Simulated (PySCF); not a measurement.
Gas-phase acidity of alpha-methylstyrene

System: alpha-methylstyrene, `C=C(C)c1ccccc1` (C9H10). Non-hydrogen atoms are numbered in `[CH2:1]=[C:2]([CH3:3])[c:4]1[cH:5][cH:6][cH:7][cH:8][cH:9]1`. These are map numbers, not IUPAC locants.

These are calculated values, ωB97X-D3(BJ)/ma-def2-SVP in PySCF (grid level 2) at geometries from PBE0-D3(BJ)/ma-def2-SVP. The prefix ma- adds one diffuse s and one diffuse p function on all atoms but H. Thermal corrections: GFN2-xTB frequencies, unscaled, ideal gas at 298.15 K and 1 bar, quasi-RRHO entropy. These were taken at the GFN2-xTB minima.

```tsv
site	product	ΔH(acid) / kJ/mol	ΔG(acid) / kJ/mol	gas share	above best in water / kJ/mol
C3 (allylic carbon)	C=C([CH2-])c1ccccc1	1614	1584	> 99.9 %	0.0
C5 (aromatic carbon)	C=C(C)c1[c-]cccc1	1663	1630	< 0.1 %	40.7
C7 (aromatic carbon)	C=C(C)c1cc[c-]cc1	1673	1640	< 0.1 %	35.2
C6 (aromatic carbon)	C=C(C)c1c[c-]ccc1	1675	1640	< 0.1 %	34.8
C1 (alkene carbon)	[CH-]=C(C)c1ccccc1	1676	1644	< 0.1 %	40.0
```

ΔH and ΔG refer to AH → A⁻ + H⁺ in the gas phase. Shares are Boltzmann weights among the listed products; an error of 10 kJ/mol changes a ratio about 56-fold. Sites whose products fell apart, merged with another or lost in a GFN2-xTB screen aren't listed. Values in solvent are IEF-PCM free energies relative to the most favourable product.

Of the listed sites C3 (allylic carbon) is favoured in the gas phase, 46 kJ/mol ahead of C5 in free energy.

In water the product from C3 is solvated 218 kJ/mol more strongly than the parent (electrostatics only).

Vertical detachment energies of the anions: `C=C([CH2-])c1ccccc1` 0.79 eV.

Measured values (NIST Chemistry WebBook, evaluated or the median of agreeing entries): deprotonation enthalpy (ΔH) 1613 kJ/mol (computed 1614, difference 1); gas-phase acidity (ΔG) 1586 kJ/mol (computed 1584, difference -2). These are compared with the most favourable site that keeps the skeleton.

Note: ma-def2-SVP is a small basis, whose errors can reach tens of kJ/mol; the order of C5 and C7, of C7 and C6, of C6 and C1 is undecided: the gaps lie inside the method's error (some 20 kJ/mol, one structure a species); one E/Z form of each vinyl-type anion was tried, and another may lie lower.

Hardware: 1 thread of AMD EPYC 7R43 64-Core, shared with other jobs. Command: `OMP_NUM_THREADS=1 python redox_run.py task.json out`. Structures, frequencies and single points: 18 min.
